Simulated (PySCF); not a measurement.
Order these species by their calculated properties.

All species are isolated and taken at one optimised geometry, non-relativistic unless stated. Electronic properties by PySCF.

Dipoles, sizes and rotational constants follow the conformer. The torsions of the flexible species, by atom-mapped SMILES:
- `[CH2:1]=[CH:2][B:3]([NH2:4])[OH:5]`: C1–C2–B3–N4 179°, H–N4–B3–C2 180°, H–N4–B3–C2 0°, H–O5–B3–C2 180°
- `[CH2:1]=[C:2]([CH3:3])[C:4](=[O:5])[O-:6]`: C1–C2–C4–O5 -175°
- `[CH3:1]/[CH:2]=[CH:3]\[C:4](=[O:5])[O-:6]`: C2–C3–C4–O5 -175°
- `[CH2:1]=[CH:2][C@H:3]1[CH:4]=[N:5]1`: C1–C2–C3–C4 154°
- `[CH2:1]=[N:2][C:3]1=[CH:4][CH2:5]1`: C1–N2–C3–C4 78°
- `[H]/[N:5]=[CH:4]/[CH:3]=[C:2]=[CH2:1]`: C2–C3–C4–N5 180°

Question: Rank by smallest rotational constant, highest first (PBE0-D3(BJ)/def2-SVP).
A. `C=C[C@H]1C=N1`
B. `C=NC1=CC1`
C. `O=C1C[CH]OC1` [radical]
D. `C/C=C\C(=O)[O-]`
E. `C=CB(N)O`
F. `C=C(C)C(=O)[O-]`
G. `CO[SiH2-]`

Answer: G (5.330 GHz), B (3.195 GHz), A (3.108 GHz), E (2.677 GHz), C (2.536 GHz), F (2.210 GHz), D (1.964 GHz).

Q: By how much do the two ends of that ranking differ?

A: By 3.366 GHz, between `CO[SiH2-]` and `C/C=C\C(=O)[O-]`.

Question: Rank by dipole moment, lowest first (PBE0-D3(BJ)/def2-SVP).
A. `C=NC1=CC1`
B. `O=C1C[CH]OC1` [radical]
C. `[H]/N=C/C=C=C`
D. `C=CB(N)O`

Answer: B (1.21 D), A (1.60 D), C (2.19 D), D (2.68 D).

Q: By how much do the two ends of that ranking differ?

A: By 1.47 D, between `C=CB(N)O` and `O=C1C[CH]OC1` [doublet state].

Run times: 8 timed runs behind this (PBE0-D3(BJ)/def2-SVP geometry optimisation; inputs of 8 to 11 atoms) took 6.9 to 59 s of wall time each (median 16 s), on one thread of Arm Neoverse V1 or Arm Neoverse V2 (where recorded). Some hosts were shared with other jobs, which can slow a run.
